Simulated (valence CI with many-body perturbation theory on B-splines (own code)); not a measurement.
# Mt²⁶⁺: calculated level list

Calculated by configuration interaction combined with many-body perturbation theory (CI+MBPT): five valence electrons over a frozen Dirac-Fock core [Xe] 4f14 5d10, a basis of 7 s, 7 p, 7 d, 7 f, 4 g, 2 h functions for each j, with the one-electron correlation potential Σ1 (screened to all orders), the two-electron term Σ2, the three-electron term Σ3, Breit, model QED; selected single and double excitations, second order for the rest, scaled by the run's own slope (own B-spline code, finite nucleus).

No measured spectrum was set against this ion. As an estimate, large intervals hold to a few tenths of a per cent, small ones and those within an open d or f shell to about a per cent. Among the levels kept, up to 970 cm⁻¹ of a level comes from second order outside the variational space, and about a tenth of that is noise between levels of different J, which matters for small intervals. The start configuration was taken from a lighter ion of the sequence.

Levels 136 to 180 of 205, with energies above the lowest level, (5f5/2^3 6s^2) J=9/2. "Leading %" is the weight of the configuration and term that name the level; weights of strongly mixed levels are sums over their largest components and can fall short. In the jj column 3d3/2^4 stands for four electrons in 3d with j = 3/2.

```tsv
No.	Configuration	Term	J	E (eV)	Leading %	g	Second component	Leading jj
136	5f5	6H°	11/2	20.782	36	1.028	33 % 5f5 4K°	5f5/2^3 5f7/2^2 (75 %)
137	5f5	4M°	15/2	20.790	33	1.077	29 % 5f5 4I°	5f5/2^3 5f7/2^2 (93 %)
138	5f4 6s	2N	19/2	20.954	52	1.006	33 % 5f4 6s 2M	5f5/2^2 5f7/2^2 6s (94 %)
139	5f4 6s	4G	9/2	20.962	45	1.094	12 % 5f4 6s 2H	5f5/2^2 5f7/2^2 6s (83 %)
140	5f4 6s	4G	7/2	20.991	28	1.020	22 % 5f4 6s 4F	5f5/2^2 5f7/2^2 6s (88 %)
141	5f5	6H°	13/2	21.073	36	1.053	34 % 5f5 4L°	5f5/2^3 5f7/2^2 (82 %)
142	5f4 6s	2D	5/2	21.123	29	1.270	21 % 5f4 6s 6D	5f5/2^2 5f7/2^2 6s (63 %)
143	5f4 6s	2H	11/2	21.169	34	1.080	25 % 5f4 6s 2I	5f5/2^2 5f7/2^2 6s (75 %)
144	5f5	2P°	1/2	21.233	57	0.289	34 % 5f5 6F°	5f5/2^3 5f7/2^2 (83 %)
145	5f4 6s	4K	15/2	21.369	47	1.092	15 % 5f4 6s 6I	5f5/2 5f7/2^3 6s (51 %)
146	5f5	4H°	7/2	21.372	26	0.995	22 % 5f5 2G°	5f5/2^3 5f7/2^2 (68 %)
147	5f4 6s	4K	11/2	21.436	33	1.023	25 % 5f4 6s 4G	5f5/2^2 5f7/2^2 6s (94 %)
148	5f4 6s	4F	7/2	21.440	24	1.133	17 % 5f4 6s 4H	5f5/2^2 5f7/2^2 6s (77 %)
149	5f3 6s2	2K°	15/2	21.442	53	1.084	28 % 5f3 6s2 4I°	5f7/2^3 6s^2 (86 %)
150	5f4 6s	4I	9/2	21.516	32	1.005	20 % 5f4 6s 4F	5f5/2^2 5f7/2^2 6s (80 %)
151	5f3 6s2	2F°	7/2	21.584	42	1.060	25 % 5f3 6s2 2G°	5f5/2 5f7/2^2 6s^2 (67 %)
152	5f4 6s	4G	5/2	21.615	44	0.833	23 % 5f4 6s 2F	5f5/2^2 5f7/2^2 6s (83 %)
153	5f4 6s	4K	17/2	21.702	45	1.112	28 % 5f4 6s 2L	5f5/2^2 5f7/2^2 6s (81 %)
154	5f5	4M°	17/2	21.730	55	1.018	20 % 5f5 4L°	5f5/2^3 5f7/2^2 (97 %)
155	5f4 6s	4K	15/2	21.851	50	1.092	20 % 5f4 6s 4I	5f5/2^2 5f7/2^2 6s (70 %)
156	5f4 6s	4P	1/2	21.939	33	2.204	28 % 5f4 6s 6D	5f5/2^2 5f7/2^2 6s (83 %)
157	5f4 6s	4D	3/2	21.939	32	0.982	30 % 5f4 6s 4F	5f5/2^2 5f7/2^2 6s (89 %)
158	5f4 6s	2H	9/2	22.030	35	1.037	18 % 5f4 6s 4H	5f5/2^2 5f7/2^2 6s (83 %)
159	5f4 6s	2L	17/2	22.095	36	1.122	25 % 5f4 6s 6I	5f5/2 5f7/2^3 6s (54 %)
160	5f5	4G°	7/2	22.163	34	1.019	12 % 5f3 6s2 2F°	5f5/2^3 5f7/2^2 (68 %)
161	5f4 6s	2G	7/2	22.163	39	1.001	14 % 5f4 6s 4H	5f5/2^2 5f7/2^2 6s (81 %)
162	5f4 6s	4F	5/2	22.423	33	1.079	29 % 5f4 6s 4D	5f5/2^2 5f7/2^2 6s (88 %)
163	5f5	6F°	9/2	22.468	30	1.059	25 % 5f5 4I°	5f5/2^3 5f7/2^2 (67 %)
164	5f5	2D°	5/2	22.504	20	1.099	18 % 5f5 2F°	5f5/2^3 5f7/2^2 (66 %)
165	5f4 6s	4I	13/2	22.520	27	1.036	24 % 5f4 6s 4K	5f5/2 5f7/2^3 6s (73 %)
166	5f3 6s2	2G°	9/2	22.764	22	1.065	16 % 5f5 4H°	5f5/2^3 5f7/2^2 (51 %)
167	5f5	4L°	15/2	22.835	50	1.005	23 % 5f5 4K°	5f5/2^3 5f7/2^2 (94 %)
168	5f3 6s2	2G°	9/2	22.895	30	1.068	16 % 5f5 4H°	5f7/2^3 6s^2 (41 %)
169	5f4 6s	2L	15/2	23.019	43	1.025	35 % 5f4 6s 2K	5f5/2^2 5f7/2^2 6s (93 %)
170	5f4 6s	4F	7/2	23.043	28	1.194	23 % 5f4 6s 4D	5f5/2^2 5f7/2^2 6s (76 %)
171	5f5	4P°	3/2	23.058	33	1.471	15 % 5f5 6P°	5f5/2^3 5f7/2^2 (82 %)
172	5f5	4M°	19/2	23.114	35	1.038	33 % 5f5 2N°	5f5/2^3 5f7/2^2 (92 %)
173	5f4 6s	4K	13/2	23.175	24	1.083	21 % 5f4 6s 2I	5f5/2 5f7/2^3 6s (49 %)
174	5f4 6s	4D	5/2	23.184	31	1.191	20 % 5f4 6s 4P	5f5/2^2 5f7/2^2 6s (71 %)
175	5f4 6s	4G	11/2	23.186	35	1.141	25 % 5f4 6s 2H	5f5/2^2 5f7/2^2 6s (75 %)
176	5f5	4H°	11/2	23.212	24	1.071	21 % 5f5 4I°	5f5/2^3 5f7/2^2 (86 %)
177	5f4 6s	2K	13/2	23.295	28	1.055	24 % 5f4 6s 4I	5f5/2^2 5f7/2^2 6s (85 %)
178	5f5	2N°	21/2	23.362	46	1.042	29 % 5f5 2O°	5f5/2^3 5f7/2^2 (96 %)
179	5f4 6s	2G	9/2	23.370	28	1.128	22 % 5f4 6s 4G	5f5/2^2 5f7/2^2 6s (82 %)
180	5f5	4K°	13/2	23.446	48	0.993	26 % 5f5 2K°	5f5/2^3 5f7/2^2 (92 %)
```

Where two levels of one J and parity lie close, their mixing, g and order are uncertain.

The calculation behind this needed 25 min of wall time on one thread of Intel Xeon at 2.3 GHz. The host was shared, so the time is rough.
